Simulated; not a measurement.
Total energies of CrCl octafluoroporphyrin (C20H4ClCrF8N4) from the program at ωB97M-V/def2-SVP, gas phase (1 Eh = 27.2114 eV = 2625.5 kJ/mol). The reference geometry is relaxed at PBE-D4/def2-SVP.

```xyz
38

F     4.0484   -3.4813    1.2355
C     3.4222   -2.3121    1.1469
C     3.8663   -1.0650    1.5136
F     5.0326   -0.7171    2.0482
C     2.8008   -0.1352    1.2155
C     2.8798    1.2375    1.4403
C     1.8532    2.1362    1.1585
N     0.6198    1.8238    0.6214
C    -0.0675    3.0150    0.4948
C    -1.3515    3.1738   -0.0218
C    -2.1397    2.1259   -0.4925
N    -1.7873    0.7910   -0.5259
C    -2.8552    0.1159   -1.0838
C    -2.9279   -1.2545   -1.3240
C    -1.9084   -2.1556   -1.0251
N    -0.6870   -1.8478   -0.4586
C     0.0122   -3.0346   -0.3612
C     1.3031   -3.1911    0.1390
C     2.0851   -2.1453    0.6246
N     1.7203   -0.8147    0.6881
C    -0.7978   -4.1229   -0.8598
F    -0.4090   -5.3938   -0.8823
C    -1.9892   -3.5771   -1.2718
F    -3.0493   -4.1847   -1.7956
C    -3.9171    1.0469   -1.3907
F    -5.0850    0.6985   -1.9213
C    -3.4732    2.2940   -1.0233
F    -4.1012    3.4626   -1.1076
C     0.7455    4.1043    0.9862
F     0.3537    5.3742    1.0137
C     1.9372    3.5589    1.3978
F     2.9954    4.1658    1.9261
H     3.8101    1.6362    1.8676
H    -1.7691    4.1892   -0.0602
H    -3.8475   -1.6497   -1.7771
H     1.7310   -4.2028    0.1517
Cr    0.0580    0.0206   -0.1398
Cl    0.8883    0.3152   -2.1469
```

```tsv
state	geometry	energy (Eh)
charge 0 quartet	reference	-3284.87713
charge 1 quintet	reference	-3284.59609
```

Single mean-field runs in def2-SVP are fitted with def2-universal-jkfit.

Other spin states of the ions weren't run at this level and may lie lower.

Problem. Work out the vertical ionisation energy to the quintet.

Solution. E(charge 1 quintet) − E(charge 0 quartet) = -3284.59609 − (-3284.87713) = 0.28104 Eh = 7.65 eV. For comparison, −ε of the highest occupied level of the spin that leaves is 7.93 eV at this level, 0.28 eV more.

At ωB97M-V/def2-SVP the charge 1 quintet is spin-contaminated (final ⟨S²⟩ up to 6.18, 6.00 for a pure state).  The doublet lies 1.10 eV above the quartet at this level but is left out (at the level of its geometry, ⟨S²⟩ 1.74, where a pure state has 0.75).

Timing: of two timed runs behind this (wB97M-V/def2-SVP single point; inputs of 38 atoms), the shorter took 20 s of wall time and the longer 23 s, on one NVIDIA H100 GPU, with 2 threads of AMD EPYC 7R13. Launch command: `dft run in.yaml --threads 2 --pin off --events-out ev --progress --plain --max-ram 20480MiB --backend cuda --devices 0, --max-vram 18GiB`. The hosts and some GPUs were shared, so the times are rough. The program was a development build.
